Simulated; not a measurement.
One elementary step

Start structure (CH$_{5}$GaOS, closed shell), relaxed at PBE0-D4/def2-TZVP:

```
9
angstrom
Ga -0.2782 -0.0648 -0.3312
O 0.1019 1.0545 -1.6777
S -2.0028 -1.3353 -0.8177
H -2.1496 -0.7662 -2.0267
C 0.7219 -0.1261 1.3470
H 0.8500 1.6312 -1.5111
H 1.7874 -0.2569 1.1484
H 0.5921 0.8107 1.8931
H 0.3772 -0.9470 1.9759
```

The step: CH₅GaOS ([CH3][Ga]([OH])[SH]) → CH₃GaS ([CH3][Ga][S]) + H₂O (still joined by a long Ga–O bond); bonds formed: O2–H4; bonds broken: S3–H4; bonds weakened to dative contacts: Ga1–O2. Computed with an electronic-structure code (basis: def2-TZVPP and def2-QZVPP); correlated methods freeze the cores. Filled d shells of the heavier atoms are correlated. The def2 sets are not built for correlating such inner shells, so the correlated values are less sure here. Extrapolation: Hartree–Fock as exp(−7.88 √X), correlation as X^−2.97. Energies below are by CCSD(T) at an estimated basis limit (MP2 extrapolated from triple and quadruple zeta, plus CCSD(T) − MP2 in triple zeta).

**Question.** What are the electronic barrier and the energy of the step, from the start structure to the end structure? (An estimate is asked for; the value comes from the calculation.)

**Answer.** Computed: Barrier 28.76 kcal/mol; step energy 17.73 kcal/mol (uphill); reverse barrier, their difference, 11.03 kcal/mol. Barrier and step energy count from the start structure, the reverse barrier from the end structure.

The saddle point: One imaginary mode of 1234i cm⁻¹.
```json
{"pair": "O2–H4", "start (Å)": "2.92", "saddle (Å)": "1.27", "end (Å)": "0.98"}
{"pair": "Ga1–O2", "start (Å)": "1.79", "saddle (Å)": "1.96", "end (Å)": "2.24"}
{"pair": "S3–H4", "start (Å)": "1.34", "saddle (Å)": "1.66", "end (Å)": "2.52"}
```

Zero-point energy (harmonic, PBE0-D4): ZPE is 36.96 kcal/mol at the start and 35.67 kcal/mol at the saddle, so the barrier goes from 28.76 to 27.48 kcal/mol.

No T1 diagnostic of these runs exceeds 0.015.

Labels in which every atom is bracketed show which atoms are joined, not bond orders.

For scale, one of the runs: CCSD(T)/def2-TZVPP, 222 basis functions, launched by `dft run in.yaml --threads 4 --pin off --events-out ev --progress --plain --max-ram 9574MiB`. The run took 3.6 min on 4 CPU threads of an AMD EPYC (shared host), with 3.4 GiB of host memory at its peak.
